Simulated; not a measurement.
Coupled-cluster run, CH6AlBN2 (`C=N[BH][AlH][NH2]`).

```yaml
crystal:
  periodic: [false, false, false]
  atoms:
    - {symbol: C, position_ang: [2.251892, 0.114935, 0.338384]}
    - {symbol: N, position_ang: [1.225240, -0.553785, 0.573341]}
    - {symbol: B, position_ang: [0.089260, -1.232605, 0.795288]}
    - {symbol: Al, position_ang: [-1.663253, -0.384282, -0.070409]}
    - {symbol: N, position_ang: [-1.470658, 1.125461, -0.980350]}
    - {symbol: H, position_ang: [2.574853, 0.911338, 1.012124]}
    - {symbol: H, position_ang: [2.863366, -0.078735, -0.545408]}
    - {symbol: H, position_ang: [0.153939, -2.238113, 1.446560]}
    - {symbol: H, position_ang: [-3.147489, -0.954160, 0.002708]}
    - {symbol: H, position_ang: [-0.595868, 1.606767, -1.114523]}
    - {symbol: H, position_ang: [-2.215684, 1.626278, -1.437214]}
basis:
  gaussian: {orbitals: def2-SVP}
correlation: {method: ccsd_t}
```

```sh
$ dft run in.yaml --threads 4 --pin off --events-out ev --progress --plain
```

Log, shortened:

```
Functional definition: HF
1044 factors; integrals over basis functions are off by at most 1.3e-3 eV
mean field evaluation 1: about -11333.8564 eV, gradient 4.1e1 eV
mean field evaluation 2: about -11333.9486 eV, gradient 4.1e1 eV
mean field evaluation 4: about -11338.1391 eV, gradient 3.9e0 eV
mean field evaluation 8: about -11338.2109 eV, gradient 1.3e-1 eV
mean field -11338.21108149 eV, -416.6715719294 hartree, gradient 1.1e-6 eV, S^2 0.000000; 0 other end points of the search recorded, 0 dependent functions left out
9 core orbitals not correlated: weight in the atoms' cores, before any rotation towards them, 1.000 or more for the frozen orbitals, at most 0.000 for the correlated occupied ones
reference -11338.21108149 eV, -416.6715719294 hartree; 13, 13 occupied and 82, 82 virtual orbitals, 1044 factors
second order -16.69821098 eV of doubles, -0.00000000 eV of singles
cycle   1  -17.37783752 eV  change   -6.8e-1 eV  update   1.1e-1
cycle   2  -17.93941830 eV  change   -5.6e-1 eV  update   3.7e-2
cycle   3  -18.08084750 eV  change   -1.4e-1 eV  update   2.3e-2
cycle   4  -18.07204518 eV  change    8.8e-3 eV  update   8.0e-3
cycle   5  -18.07229979 eV  change   -2.5e-4 eV  update   4.0e-3
cycle   6  -18.07258639 eV  change   -2.9e-4 eV  update   1.3e-3
cycle   7  -18.07183449 eV  change    7.5e-4 eV  update   5.4e-4
cycle   8  -18.07183859 eV  change   -4.1e-6 eV  update   2.0e-4
cycle   9  -18.07188784 eV  change   -4.9e-5 eV  update   7.5e-5
cycle  10  -18.07184525 eV  change    4.3e-5 eV  update   3.3e-5
cycle  11  -18.07185785 eV  change   -1.3e-5 eV  update   1.3e-5
perturbative correction -0.61720275 eV, -0.0226817826 hartree
Total energy: -11356.90014209 eV, -417.3583822386 hartree
```

Run time 3.4 s (4 threads of a server CPU on a shared host); peak host memory 0.45 GiB.

The correlation energy is -18.689 eV, 3.3 % of it from (T); the T1 diagnostic reads 0.0189.
